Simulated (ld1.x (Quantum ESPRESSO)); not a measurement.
## Hg (Z = 80): RRKJ pseudisation with PBEsol, fully relativistic reference atom.

```json
{
 "Element": "Hg (Z = 80)",
 "Generator": "ld1.x (Quantum ESPRESSO) 7.5",
 "Type": "norm-conserving RRKJ (Kleinman–Bylander form)",
 "Functional": "PBEsol",
 "Relativity": "fully relativistic",
 "Frozen core": "[Kr] 4d10 4f14",
 "Valence charge": "20",
 "Reference configuration": "5s2 5p6 5d10 6s2 6p0",
 "Partial waves": "5p (bound): rc 1.65 bohr; 5d (bound): rc 1.90 bohr; 5s (bound): rc 0.90 bohr",
 "Local potential": "the s channel",
 "Core correction": "Bessel-smoothed model core, default radius (core density twice the valence density)",
 "rho0": "0.01"
}
```

Open shells are filled in proportion to 2j + 1 (rel_dist='average').

Occupied shells without a wave of their own: 6s. They enter only through the test configuration that unscreens the potential, and ld1.x also counts them in the model core charge.

All-electron outer shells of the reference configuration (PBEsol, scalar-relativistic, ld1.x):

```csv
shell,level (eV),outermost node (bohr),outermost maximum (bohr)
4d,-348.59,0.20,0.40
5s,-118.25,0.47,0.82
4f,-95.96,–,0.37
5p,-66.53,0.51,0.93
5d,-9.88,0.55,1.17
6s,-6.87,1.08,2.21
6p,-0.99,1.28,3.26
```

(1) Does the potential have ghost states?

Answers

(1) Ghost state, extra bound levels that the all-electron valence spectrum of the same l lacks: p1/2 at -10.1 eV. A true bound ghost makes a file unfit for plane-wave use.

Its largest configuration-test error is -1350 meV (5s2 5p6 5d9 6s0 6p0), which is poor. 3 of 7 tests not solved or not reliable. Not counted: 5s2 5p6 5d10 6s0 6p2 (solver errors, printed error -1.6 eV).

ld1.x takes every shell without a wave as core, so the model core holds the 6s electrons as well and exchange and correlation see them twice. This cancels in the reference configuration, but the file is broken for other ones, and its errors say nothing about a proper core correction.

The run behind this took 2.7 s (wall time) on one thread (processor not recorded).
